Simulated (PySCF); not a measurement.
Electric field gradients and quadrupole coupling constants

Fe(SbH3)(CO)4, C₄H₃FeO₄Sb (singlet state).
Cartesian coordinates in Å at the PBE0-D3(BJ)/def2-SVP level; atoms count from 1:
```xyz
13
C4H3FeO4Sb angstrom
Fe     0.003    0.005   -0.605
Sb    -0.016   -0.039    1.872
H      0.816    1.162    2.738
H      0.610   -1.382    2.701
H     -1.490    0.070    2.709
C      0.024    0.039   -2.361
O      0.039    0.058   -3.505
C      1.780    0.001   -0.563
O      2.929    0.001   -0.568
C     -0.878    1.550   -0.555
O     -1.442    2.550   -0.550
C     -0.888   -1.535   -0.622
O     -1.456   -2.531   -0.668
```

Field gradients from the PBE0/pcSseg-1 (pcSseg-2 on Fe, def2-TZVP on Sb) density (PySCF, non-relativistic but for the core potentials past Kr), principal values in atomic units, ordered |Vxx| ≤ |Vyy| ≤ |Vzz|:

```csv
atom,Vxx,Vyy,Vzz
O7,0.0686,0.0698,-0.1383
O9,-0.0962,-0.1764,0.2726
O11,-0.0949,-0.1778,0.2727
O13,-0.0949,-0.1779,0.2727
```

Task: Find the asymmetry η = (Vxx − Vyy)/Vzz and the couplings χ = eQV/h (234.96 MHz × Q in barn × V in au), with Q(17O) = −0.0256 b.

Result: 
```
atom         environment  nucleus     η  χzz (MHz)  χxx (MHz)  χyy (MHz)
  O7  oxygen bonded to C      17O  0.01      0.832     -0.413     -0.420
  O9  oxygen bonded to C      17O  0.29     -1.640      0.579      1.061
 O11  oxygen bonded to C      17O  0.30     -1.640      0.571      1.070
 O13  oxygen bonded to C      17O  0.30     -1.641      0.571      1.070
```

The gradient is axial or nearly so (η below 0.05) at O7. 

Task: What is Vzz at O11 in SI units (1 au = 9.71736 × 10²¹ V/m²)?

Result: 0.2727 au = 2.650 × 10²¹ V/m².

Task: And the gradient at the other heavy atoms, for which no coupling is worked out here?

Result: 
```
atom                environment  Vzz (au)     η
 Fe1  iron bonded to 4 C and Sb     2.070  0.01
  C6  carbon bonded to Fe and O    -0.749  0.00
  C8  carbon bonded to Fe and O    -0.742  0.19
 C10  carbon bonded to Fe and O    -0.743  0.19
 C12  carbon bonded to Fe and O    -0.743  0.19
```

Task: What couplings would deuterons (Q(2H) = 0.00286 b) have in place of the hydrogens, at this geometry?

Result: 
```json
{"atom": "H3", "bonded to": "Sb2", "bond length (Å)": "1.699", "Vzz (au)": "0.1161", "η": "0.03", "χzz (kHz)": "78"}
{"atom": "H4", "bonded to": "Sb2", "bond length (Å)": "1.698", "Vzz (au)": "0.1162", "η": "0.03", "χzz (kHz)": "78"}
{"atom": "H5", "bonded to": "Sb2", "bond length (Å)": "1.699", "Vzz (au)": "0.1161", "η": "0.03", "χzz (kHz)": "78"}
```

Geometry: PBE0-D3(BJ)/def2-SVP; no solvent, vibrations or thermal averaging. Atoms past krypton carry effective core potentials; spin–orbit coupling is left out. The small basis limits the accuracy of the gradients.

These values come from a run that also computed NMR shieldings. Time: 1.9 min (with the writing of density and orbital grids); peak memory 1.4 GiB. Hardware: Arm Neoverse V2, one thread (shared host).
